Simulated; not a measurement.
Correlation energies from several functionals, in hartree. Species: Er57+ [Ne] 3s1; Ra20+ [Xe] 4f14; Zr4+ [Kr]; Mg+ [Ne] 3s1. Calculated with a radial shooting solver on a logarithmic mesh with Libxc functionals: non-relativistic Kohn-Sham, r2SCAN, spin-polarised, spherical densities, point nucleus; meta-GGA in the generalised Kohn-Sham scheme. Every spin shell is full or empty, so the densities are truly spherical. Functionals are evaluated on that one density, not self-consistently.

functional     Er57+    Ra20+     Zr4+       Mg+
PW92         -1.4739  -7.8848  -3.4744  -0.84204
VWN5         -1.4778  -7.9151  -3.4900  -0.84633
Chachiyo     -1.4656  -7.8171  -3.4279  -0.82629
PBE         -0.46541  -4.4485  -1.8565  -0.38292
P86         -0.91387  -5.0710  -2.1156  -0.42853
PW91        -0.58991  -4.8252  -2.0196  -0.42158
AM05         -1.3360  -7.4382  -3.2183  -0.75882
OP (B88)    -0.53942  -3.8619  -1.7765  -0.41794
TPSS        -0.46759  -4.4497  -1.8598  -0.38431
SCAN        -0.47412  -4.4743  -1.8420  -0.37908
Tao-Mo      -0.42963  -4.3566  -1.7792  -0.34501

Time and hardware: 4 timed runs behind this needed 0.08 to 0.21 s of wall time each, on one thread (processor not recorded).
